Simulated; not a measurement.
Values are calculated unless marked as measured or tabulated.
Question: The nobelium ion No91+, 11 electrons, occupied as [Ne] 3s1 (the NIST ground configuration). Code: a radial shooting solver on a logarithmic mesh with Libxc functionals. Model: scalar-relativistic Kohn-Sham, r2SCAN, spin-polarised, spherical densities, finite nucleus; open shells are filled with parallel spins first (spin-orbit coupling, left out, can overturn this in heavy ions); meta-GGA in the generalised Kohn-Sham scheme; Fermi nuclear charge, rms radius 5.9 fm (estimated from 0.836 A^(1/3) + 0.57 fm). Some entries of the table are withheld. Estimate them.

orbital  occ.  eigenvalue (eV)  <r> (bohr)  <r^2> (bohr^2)
1s up       1              (1)     0.01160       0.0001923
1s down     1              (2)     0.01160       0.0001923
2s up       1        -38804.25     0.04814        0.002768
2s down     1        -38796.66     0.04814        0.002768
2p up       3        -32842.61         (3)        0.002610
2p down     3        -32834.49         (4)        0.002607
3s up       1        -15825.40      0.1177         0.01586
3s down     0        -15732.03      0.1177         0.01587

Answer: 
(1) 1s up eigenvalue (eV): -160125.7
(2) 1s down eigenvalue (eV): -160117.4
(3) 2p up <r> (bohr): 0.04615
(4) 2p down <r> (bohr): 0.04613

The run behind this needed 0.1 s on one thread (processor not recorded).
